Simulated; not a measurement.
Neutral radium inside a hard spherical wall (all orbitals vanish at R), configuration held at [Rn] 7s2 and not refilled when levels cross. Method: scalar-relativistic Kohn-Sham, r2SCAN, spin-polarised, spherical densities, finite nucleus; meta-GGA in the generalised Kohn-Sham scheme; Fermi nuclear charge, rms radius 5.7211 fm; computed with a radial shooting solver on a logarithmic mesh with Libxc functionals. Eigenvalues in eV for spin up, with the zero of energy where the potential of the charges vanishes at infinity; a dash marks a level that is unbound or too diffuse for the functional's potential to be trusted. A positive occupied level is held by the wall or, in an anion where self-interaction has pushed it up, behind a barrier. The pressure on the wall is -dE/dV.

R (bohr)  E (hartree)  kinetic (hartree)    e(5d)    e(6s)    e(6p)   e(7s)  e(6d, empty)  e(7p, empty)  pressure (GPa)
free      -24965.9348          28833.886  -70.820  -35.998  -17.254  -3.325        -1.143        -0.858               0
12        -24965.9338          28833.897  -70.742  -35.922  -17.180  -3.270        -1.071        -0.688          0.0149
10        -24965.9287          28833.937  -70.499  -35.684  -16.951  -3.078        -0.854        -0.243           0.126
6         -24965.7423          28834.816  -67.754  -33.085  -14.547   0.686         2.079         6.668            11.3
5         -24965.4309          28836.154  -65.244  -30.911  -12.554   5.615         5.117        14.460            48.6
4         -24964.3683          28840.590  -59.141  -25.994   -7.593  19.503        12.940        33.926             286
2.5       -24951.5362          28886.256  -26.813    6.143   32.922  130.64        73.675        167.30            9630
2         -24927.9374          28964.070    6.541   55.891   96.704  279.94        158.38        335.14           47600

Timing: 8 timed runs behind this needed 0.3 to 0.35 s of wall time each (median 0.32 s), on one thread (processor not recorded).
